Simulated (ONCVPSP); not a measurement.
## Pseudopotential generation for aluminium: ONCV, LDA (Perdew-Wang 92), scalar-relativistic.

ONCVPSP 4.0.1 was run on this input:

```
# ATOM AND REFERENCE CONFIGURATION
# atsym  z   nc   nv     iexc    psfile
  Al 13.00    3    2  -001012      upf
#
#   n    l    f
    1    0    2.00
    2    0    2.00
    2    1    6.00
    3    0    2.00
    3    1    1.00
#
# PSEUDOPOTENTIAL AND OPTIMIZATION
# lmax
    2
#
#   l,   rc,      ep,       ncon, nbas, qcut
    0    2.05    0.00    4    8    3.50
    1    2.65    0.00    3    6    3.80
    2    2.40    0.14    4    7    4.60
#
# LOCAL POTENTIAL
# lloc, lpopt,  rc(5),   dvloc0
    4    1    1.95    3.00
#
# VANDERBILT-KLEINMAN-BYLANDER PROJECTORs
# l, nproj, debl
    0    1    3.80
    1    1    0.80
    2    2    3.30
#
# MODEL CORE CHARGE
# icmod, fcfact, rcfact
    3    4.75    1.30
#
# LOG DERIVATIVE ANALYSIS
# epsh1, epsh2, depsh
   -2.00    5.00    0.02
#
# OUTPUT GRID
# rlmax, drl
    6.00    0.01
#
# TEST CONFIGURATIONS
# ncnf
    4
# nvcnf
#   n    l    f
    2
    3    0    2.00
    3    1    0.00
#
    2
    3    0    1.00
    3    1    0.00
#
    2
    3    0    2.00
    3    1    0.50
#
    2
    3    0    1.00
    3    1    2.00
#
```

Command:

```bash
oncvpsp.x < Al.dat > Al.out
```

Output (shortened: citation, most of the input echo, consistency checks and plot data are left out):

```
ONCVPSP  (Optimized Norm-Conservinng Vanderbilt PSeudopotential)
scalar-relativistic version 4.0.1

#   n    l    f        energy (Ha)
    1    0    2.00    -5.5281940E+01
    2    0    2.00    -3.9508576E+00
    2    1    6.00    -2.5622893E+00
    3    0    2.00    -2.8775247E-01
    3    1    1.00    -1.0230788E-01

Reference configufation results
  iterations    24
  all-electron total energy (Ha)   -2.41766020D+02

Begin loop to  construct optimized pseudo wave functions
and semi-local pseudopoentials for all angular momenta

Calculating optimized projector #   1

 for l=   0

    Fraction of norm inside rc  0.354606
    Optimizing pswf for qcut=   3.50 a_B^-1,  ecut=   6.13 Ha
    Residual kinetic energy error=  4.16D-04 Ha

    Energy error per electron        Cutoff
         Ha          eV             Ha
         0.01000     0.27211        3.27
         0.00100     0.02721        5.38
         0.00010     0.00272       14.95
         0.00001     0.00027       38.25

Calculating optimized projector #   1

 for l=   1

    Fraction of norm inside rc  0.346316
    Optimizing pswf for qcut=   3.79 a_B^-1,  ecut=   7.20 Ha
    Residual kinetic energy error=  1.08D-06 Ha

    Energy error per electron        Cutoff
         Ha          eV             Ha
         0.01000     0.27211        1.30
         0.00100     0.02721        2.13
         0.00010     0.00272        2.86
         0.00001     0.00027        5.21

   Wellstate for l =  2  n =  3
     eigenvalue =   0.1400
     asymptotic potential =   0.6400
     half-point radius =  7.4528

   Wellstate for l =  2  n =  6
     eigenvalue =   3.4400
     asymptotic potential =   3.9400
     half-point radius =  4.3508

Calculating optimized projector #   1

 for l=   2

    Fraction of norm inside rc  0.122939
    Optimizing pswf for qcut=   4.60 a_B^-1,  ecut=  10.58 Ha
    Residual kinetic energy error=  1.69D-05 Ha

    Energy error per electron        Cutoff
         Ha          eV             Ha
         0.01000     0.27211        2.89
         0.00100     0.02721        6.12
         0.00010     0.00272        8.68
         0.00001     0.00027       12.40

Calculating optimized projector #   2

 for l=   2

    Fraction of norm inside rc  0.210757
    Optimizing pswf for qcut=   4.60 a_B^-1,  ecut=  10.58 Ha
    Residual kinetic energy error=  2.22D-02 Ha

    Energy error per electron        Cutoff
         Ha          eV             Ha
         0.01000     0.27211       12.21
         0.00100     0.02721       34.33
         0.00010     0.00272       41.06
         0.00001     0.00027       51.61

Construct Vanderbilt / Kleinmman-Bylander projectors

B matrix Hermiticity error, ll=   2
   1   2   -8.3292E-06

  Orthonormal projector coefficients -3.0717E+00 -6.6158E-01

Model core correction analysis
  based on d2Exc/dn_idn_j

d2excae - all-electron derivatives

   -3.505743D-02   -2.673435D-02
   -2.673433D-02   -2.768781D-02

d2excps - pseudofunction derivatives with no core correction

   -4.065978D-02   -2.932051D-02
   -2.932331D-02   -2.886155D-02

rms 2nd derivative error    3.396874E-03

rmatch, rhocmatch    1.4031    0.3537

Teter function model core charge with specified parameters

d2excps - pseudofunction derivatives with core correction

   -3.620871D-02   -2.732667D-02
   -2.732669D-02   -2.795457D-02

rms 2nd derivative error    7.242847E-04

Pseudoatom total energy   -1.970159

Diagnostic tests using Vanderbilt-Kleinman-Bylander pseudopotentials
  1 or more projectors used as specified by nproj input data

   l    rcore       rmatch      e in        delta e   norm test  slope test

   0   2.0575555   2.1200274  -0.2877525  -0.0000009   1.0000000   1.0000382

   1   2.6611217   2.7419191  -0.1023079   0.0000017   1.0000026   1.0002287

   2   2.4038040   2.4767887   0.1400000   0.0000019   0.9999985   0.9999985
   2   2.4038040   2.4767887   3.4400000   0.0000290   0.9999962   0.9999962

 Testing for bound ghosts
   n   l    E NL Schr. Eq   E Basis Diag.   E Cutoff

   1   0       -0.287753       -0.282861     44.07

   2   1       -0.102306       -0.097347     13.76

 Testing for highly-localized positive-energy ghosts
       l    <radius>/rc     E Basis Diag.   E Cutoff

Test configuration 0

   n   l     f        eae           eps        diff
   1   0  2.0000  -55.28193956
   2   0  2.0000   -3.95085762
   2   1  6.0000   -2.56228932
   3   0  2.0000   -0.28775247   -0.28775341   -9.44D-07
   3   1  1.0000   -0.10230788   -0.10230621    1.67D-06

    Total energies and differences
      AE_ref= -2.41766020D+02  AE_tst= -2.41766020D+02  dif=  0.00D+00
      PS_ref= -1.97015888D+00  PS_tst= -1.97015888D+00  dif=  0.00D+00
      PSP excitation error=  0.00D+00

Test configuration 1

   n   l     f        eae           eps        diff
   1   0  2.0000  -55.59509056
   2   0  2.0000   -4.25826699
   2   1  6.0000   -2.87010140
   3   0  2.0000   -0.54817653   -0.54793241    2.44D-04

    Total energies and differences
      AE_ref= -2.41766020D+02  AE_tst= -2.41551372D+02  dif=  2.15D-01
      PS_ref= -1.97015888D+00  PS_tst= -1.75555597D+00  dif=  2.15D-01
      PSP excitation error=  4.50D-05

Test configuration 2

   n   l     f        eae           eps        diff
   1   0  2.0000  -56.06049498
   2   0  2.0000   -4.70961759
   2   1  6.0000   -3.32137754
   3   0  1.0000   -0.87938017   -0.87847601    9.04D-04

    Total energies and differences
      AE_ref= -2.41766020D+02  AE_tst= -2.40839522D+02  dif=  9.26D-01
      PS_ref= -1.97015888D+00  PS_tst= -1.04425342D+00  dif=  9.26D-01
      PSP excitation error=  5.93D-04

Test configuration 3

   n   l     f        eae           eps        diff
   1   0  2.0000  -55.42529014
   2   0  2.0000   -4.09222798
   2   1  6.0000   -2.70381688
   3   0  2.0000   -0.41075087   -0.41061735    1.34D-04
   3   1  0.5000   -0.21235058   -0.21228596    6.46D-05

    Total energies and differences
      AE_ref= -2.41766020D+02  AE_tst= -2.41688028D+02  dif=  7.80D-02
      PS_ref= -1.97015888D+00  PS_tst= -1.89217970D+00  dif=  7.80D-02
      PSP excitation error=  1.30D-05

Test configuration 4

   n   l     f        eae           eps        diff
   1   0  2.0000  -55.34897555
   2   0  2.0000   -4.01642083
   2   1  6.0000   -2.62730943
   3   0  1.0000   -0.31838364   -0.31812982    2.54D-04
   3   1  2.0000   -0.12515740   -0.12500722    1.50D-04

    Total energies and differences
      AE_ref= -2.41766020D+02  AE_tst= -2.41576580D+02  dif=  1.89D-01
      PS_ref= -1.97015888D+00  PS_tst= -1.78075747D+00  dif=  1.89D-01
      PSP excitation error=  3.89D-05
```

The run took about 1.9 s on one core of a shared server CPU.
